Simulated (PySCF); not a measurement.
C2H6MgS, singlet, geometry from GFN2-xTB (such geometries of metal compounds can be far from the true shape).

Input for PySCF:
```python
from pyscf import gto, scf, dft, tdscf

mol = gto.M(
    atom='''
Mg   -0.45187029   -0.31930665    0.93408260
C     0.24233337   -1.98911933   -0.17285771
C     0.77730266   -1.36646212   -1.45123235
H    -0.55192055   -2.70223823   -0.40624478
H     1.04150060   -2.52477661    0.34574123
H     1.57233784   -0.64739911   -1.22976359
H    -0.01771537   -0.84149341   -1.99002392
H     1.19009929   -2.12647353   -2.12004384
S    -0.19935611    1.89292032    0.17056308
H    -0.73997676    2.52082405    1.20687495
''',
    basis='6-31g',
    verbose=3,
)

mf = dft.RKS(mol)
mf.xc = 'b3lyp'
mf.kernel()
td = mf.TDA()
td.nstates = 5
td.kernel()
td.analyze()
```

Problem. What does this run give for the HOMO-LUMO gap, total energy, HOMO energy, excitation energies found, number of basis functions, nuclear repulsion energy?

Solution. 
```
Property                                             Value
-------------------------  -------------------------------
HOMO-LUMO gap                                      3.88 eV
total energy                                  -678.0712 Eh
HOMO energy                                       -6.22 eV
excitation energies found  3.10, 3.78, 4.89, 4.90, 5.68 eV
number of basis functions                               56
nuclear repulsion energy                       168.8374 Eh
```
